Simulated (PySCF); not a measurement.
Isomers of C6H9ClOSi2.

All values: PBE0/pcSseg-1 (PySCF) at GFN2-xTB geometries, gas phase, one conformer each.

(1) Rank by dipole moment, lowest first.
A. `[SiH3:1][O:2][SiH2:3][C:4]1=[CH:5][CH:6]=[CH:7]/[C:8]1=[CH:9]\[Cl:10]` with Si1–O2–Si3–C4 -49°, O2–Si3–C4–C5 138°
B. `[SiH3:1][O:2][C:3]1=[CH:4][CH:5]=[CH:6][SiH2:7]/[C:8]1=[CH:9]/[Cl:10]` with Si1–O2–C3–C4 70°
C. `[CH3:1][C:2](=[O:3])[C:4]#[C:5][C@@H:6]1[SiH2:7][C@H:8]1[SiH2:9][Cl:10]` with Si7–C8–Si9–Cl10 32°
D. `[CH2:1]=[CH:2][Si@H:3]([Cl:4])[SiH2:5][c:6]1[cH:7][cH:8][cH:9][o:10]1` with C1–C2–Si3–Cl4 139°, C2–Si3–Si5–C6 62°, Si3–Si5–C6–C7 163°

(2) Rank by the highest Hirshfeld charge on any atom, highest value first.
A. `[SiH3:1][O:2][C:3]1=[CH:4][CH:5]=[CH:6][SiH2:7]/[C:8]1=[CH:9]/[Cl:10]` with Si1–O2–C3–C4 70°
B. `[CH3:1][C:2](=[O:3])[C:4]#[C:5][C@@H:6]1[SiH2:7][C@H:8]1[SiH2:9][Cl:10]` with Si7–C8–Si9–Cl10 32°
C. `[SiH3:1][O:2][SiH2:3][C:4]1=[CH:5][CH:6]=[CH:7]/[C:8]1=[CH:9]\[Cl:10]` with Si1–O2–Si3–C4 -49°, O2–Si3–C4–C5 138°
D. `[CH2:1]=[CH:2][Si@H:3]([Cl:4])[SiH2:5][c:6]1[cH:7][cH:8][cH:9][o:10]1` with C1–C2–Si3–Cl4 139°, C2–Si3–Si5–C6 62°, Si3–Si5–C6–C7 163°

(3) Rank by HOMO–LUMO gap, lowest first.
A. `[CH3:1][C:2](=[O:3])[C:4]#[C:5][C@@H:6]1[SiH2:7][C@H:8]1[SiH2:9][Cl:10]` with Si7–C8–Si9–Cl10 32°
B. `[CH2:1]=[CH:2][Si@H:3]([Cl:4])[SiH2:5][c:6]1[cH:7][cH:8][cH:9][o:10]1` with C1–C2–Si3–Cl4 139°, C2–Si3–Si5–C6 62°, Si3–Si5–C6–C7 163°
C. `[SiH3:1][O:2][SiH2:3][C:4]1=[CH:5][CH:6]=[CH:7]/[C:8]1=[CH:9]\[Cl:10]` with Si1–O2–Si3–C4 -49°, O2–Si3–C4–C5 138°
D. `[SiH3:1][O:2][C:3]1=[CH:4][CH:5]=[CH:6][SiH2:7]/[C:8]1=[CH:9]/[Cl:10]` with Si1–O2–C3–C4 70°

## Answers

(1) A (0.72 D), B (1.26 D), D (2.06 D), C (2.85 D).

(2) C (+0.394 e), A (+0.380 e), B (+0.351 e), D (+0.274 e).

(3) D (4.01 eV), C (4.33 eV), A (5.65 eV), B (6.03 eV).

All values together:

| SMILES | μ (D) | HOMO (eV) | LUMO (eV) | lowest IAO charge (e) | highest IAO charge (e) | lowest Hirshfeld charge (e) | highest Hirshfeld charge (e) |
| --- | --- | --- | --- | --- | --- | --- | --- |
| C=C[Si@H](Cl)[SiH2]c1ccco1 | 2.06 | -6.76 | -0.73 | -0.414 (C) | +0.663 (Si) | -0.140 (C) | +0.274 (Si) |
| [SiH3]O[SiH2]C1=CC=C/C1=C\Cl | 0.72 | -6.74 | -2.41 | -0.894 (O) | +1.004 (Si) | -0.303 (O) | +0.394 (Si) |
| [SiH3]OC1=CC=C[SiH2]/C1=C/Cl | 1.26 | -6.13 | -2.13 | -0.594 (O) | +0.875 (Si) | -0.195 (O) | +0.380 (Si) |
| CC(=O)C#C[C@@H]1[SiH2][C@H]1[SiH2]Cl | 2.85 | -7.11 | -1.46 | -0.646 (C) | +0.821 (Si) | -0.245 (O) | +0.351 (Si) |

Conformers: `[CH2:1]=[CH:2][Si@H:3]([Cl:4])[SiH2:5][c:6]1[cH:7][cH:8][cH:9][o:10]1` with C1–C2–Si3–Cl4 139°, C2–Si3–Si5–C6 62°, Si3–Si5–C6–C7 163°; `[SiH3:1][O:2][SiH2:3][C:4]1=[CH:5][CH:6]=[CH:7]/[C:8]1=[CH:9]\[Cl:10]` with Si1–O2–Si3–C4 -49°, O2–Si3–C4–C5 138°; `[SiH3:1][O:2][C:3]1=[CH:4][CH:5]=[CH:6][SiH2:7]/[C:8]1=[CH:9]/[Cl:10]` with Si1–O2–C3–C4 70°; `[CH3:1][C:2](=[O:3])[C:4]#[C:5][C@@H:6]1[SiH2:7][C@H:8]1[SiH2:9][Cl:10]` with Si7–C8–Si9–Cl10 32°.

Cost: 4 timed runs behind this (PBE0/pcSseg-1 NMR shielding; inputs of 19 atoms) took 72 s to 2.1 min of wall time each, on one thread of Arm Neoverse N1 or Arm Neoverse V1. The hosts were shared, so the times are rough.
